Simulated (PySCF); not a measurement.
Multinuclear NMR of C$_{6}$H$_{7}$Cl$_{2}$NO

Numbering as in the mapped SMILES `[CH2:1]=[C:2]=[C:3]([CH2:4][C:5]([NH2:6])=[O:7])[CH:8]([Cl:9])[Cl:10]` (H(Xn): hydrogen on atom n). Ha(N6) is cis to the C=O or C=S heteroatom; Hb(N6) is trans to the C=O or C=S heteroatom.

- shieldings: GIAO PBE0/pcSseg-1
- coordinates at the GFN2-xTB level
- program: PySCF
- isolated molecule, relativity neglected, single conformer, equivalent nuclei averaged

Question: What are the 15N shifts?

Answer: 
```
atoms          environment  σ (ppm)  δ (ppm)
   N6  amide-type nitrogen    149.7   -286.0
```

Shieldings were converted by a linear fit to measured shifts: 15N (scatter 6.3 ppm rms vs CH3NO2, solution or neat liquid). Occasional misses reach two or three times the rms, and more in compound classes unlike the fitted ones.

On a 300 MHz spectrometer 15N resonates near 30.4 MHz, so 1 ppm is 30.4 Hz.

Question: What are the 17O shifts?

Answer: 
```json
{"atoms": "O7", "environment": "amide-type carbonyl oxygen", "σ (ppm)": "-73.7", "δ (ppm)": "333.8"}
```

Shieldings were converted by a linear fit to measured shifts: 17O: δ = 266.70 − 0.911σ (rms 10.7 ppm, 155 shifts, 12.2 ppm with the 3 outliers that the fit left out vs liquid water, solution or neat liquid). A few per cent of atoms miss by over 2 rms, more outside the fitted compound classes.

On a 600 MHz spectrometer 17O resonates near 81.3 MHz, so 1 ppm is 81.3 Hz.

Hydrogen bonding in solution shields acid and N–H amide carbonyl oxygens by tens of ppm.

Run time: the PBE0/pcSseg-1 NMR shielding run behind this (17 atoms in its input) took 95 s (wall time) on one thread of AMD EPYC, with a peak memory of 0.97 GiB. The host was shared with other jobs, which can slow a run.
